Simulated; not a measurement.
A set of 12 reactions (redistribution), with CCSD(T)/CBS values in kJ/mol:

```tsv
reaction	ΔE
`C[S][Zn][Br]` + `CN(C)[SiH](O)O` → `C[N](C)[Zn][Br]` + `CS[SiH](O)O`	85.8
`CS[SiH2]BO` + `OCC[SiH2]S` → `OBCCO` + `CS[SiH2][SiH2]S`	-33.0
`CC[SiH2][SnH3]` + `O[Si]1(F)CO1` → `O[Si]1([SnH3])CO1` + `CC[SiH2]F`	15.7
`C=C=C([SiH3])Cl` + `[F][GaH][O][SiH3]` → `[F][GaH][SiH3]` + `C=C=C(Cl)O[SiH3]`	155.7
`O[SiH](Cl)CCl` + `[OH][SnH]([OH])[Cl]` → `ClC[SiH2]Cl` + `[OH][Sn]([OH])([OH])[Cl]`	84.5
`[CH3][Al]([F])[SH]` + `C[Si](C)(O)Cl` → `[CH3][Al]([CH3])[F]` + `C[Si](O)(S)Cl`	56.6
`CC[SiH](N)[SiH3]` + `[Br][Mg][Br]` → `N[SiH]([SiH3])Br` + `C[CH2][Mg][Br]`	112.5
`O[SiH2][SiH]([SiH3])S` + `N[SiH2][SiH2]F` → `N[SiH]([SiH3])S` + `O[SiH2][SiH2][SiH2]F`	-13.1
`N=CB(F)S` + `F[SiH2]O[SiH3]` → `FB(S)O[SiH3]` + `N=C[SiH2]F`	16.6
`C[SiH2]B(C)C` + `S=CBS` → `CB(C)C=S` + `C[SiH2]BS`	-18.5
`C=C[SiH2]BN` + `C=C([SiH3])C(=O)S` → `C=C([SiH3])BN` + `C=C[SiH2]C(=O)S`	-37.1
`C[B]([SiH3])[SnH3]` + `CC[AsH]C` → `C[AsH]C[SiH3]` + `C[B](C)[SnH3]`	-67.9
```

Calculated with an electronic-structure code (gas phase, PBE0-D4/def2-TZVP geometries, no zero-point term in ΔE). CCSD(T)/CBS adds triple-zeta CCSD(T) − MP2 to the extrapolated MP2 energy (def2 sets, frozen cores). This one scheme is used for every species. Functionals use def2-TZVPP. B3LYP here is the variant with VWN-RPA as its local correlation; programs differ in this. def2 core potentials past Kr. For As, Br, Ga, Mg, Sn outer-core shells are correlated without core-valence functions, which leaves a few kJ/mol of doubt a bond. Scalar relativity is left out up to krypton. One conformer a species, not always the lowest.

Question: Give the mean, mean absolute and largest difference (level minus CCSD(T)/CBS, kJ/mol) for: PBE-D4, r2SCAN-D4, PBE0-D4, ωB97X-V, ωB97M-V, B2PLYP, r2SCAN, B3LYP, HF/def2-TZVPP, CCSD(T)/def2-TZVPP, MP2/def2-QZVPP, SCS-MP2/def2-QZVPP, HF/CBS(def2), CCSD/CBS(def2). (Best estimate.)

Answer: The calculation gave: 
```tsv
level	mean	mean absolute	largest
PBE-D4	-5.9	7.7	-34.2
r2SCAN-D4	-1.8	3.7	-13.4
PBE0-D4	-2.5	5.0	-23.8
ωB97X-V	-0.6	3.3	-11.0
ωB97M-V	-1.2	3.5	-9.0
B2PLYP	-1.0	1.6	-3.8
r2SCAN	-2.0	3.7	-13.4
B3LYP	-2.6	3.2	-14.8
HF/def2-TZVPP	5.3	8.3	23.0
CCSD(T)/def2-TZVPP	0.8	1.6	-4.5
MP2/def2-QZVPP	0.4	3.1	15.5
SCS-MP2/def2-QZVPP	1.1	3.1	15.0
HF/CBS(def2)	5.4	8.8	23.8
CCSD/CBS(def2)	1.0	1.4	3.1
```

The largest T1 diagnostic in the set is 0.017, for `S=CBS` (customary mark 0.02).

CCSD(T)/CBS is a level of theory with its own doubt, and the functionals carry their triple-zeta basis error, so these figures describe this set and don't rank the functionals.

Wall-clock times of runs on species here (3 to 16 atoms): PBE-D4/def2-TZVPP single point (48 runs), 1 to 7.5 s each on 2 to 4 threads, plus one NVIDIA H100 GPU for 4 of the runs; wB97X-V/def2-TZVPP single point (48 runs), 2.3 to 21 s each on 2 to 4 threads, plus one NVIDIA H100 GPU for 4 of the runs; CCSD(T)/def2-QZVPP single point (2 runs), 24 to 43 s each on one NVIDIA H100 GPU, with 2 threads; CCSD(T)/def2-TZVPP single point (46 runs), 3.7 s to 16 min each on 2 to 4 threads, plus one NVIDIA H100 GPU for 6 of the runs. They ran on various AMD EPYC, Arm Neoverse and Intel Xeon processors (where recorded). Some hosts and some GPUs were shared with other jobs. The program was a development build.
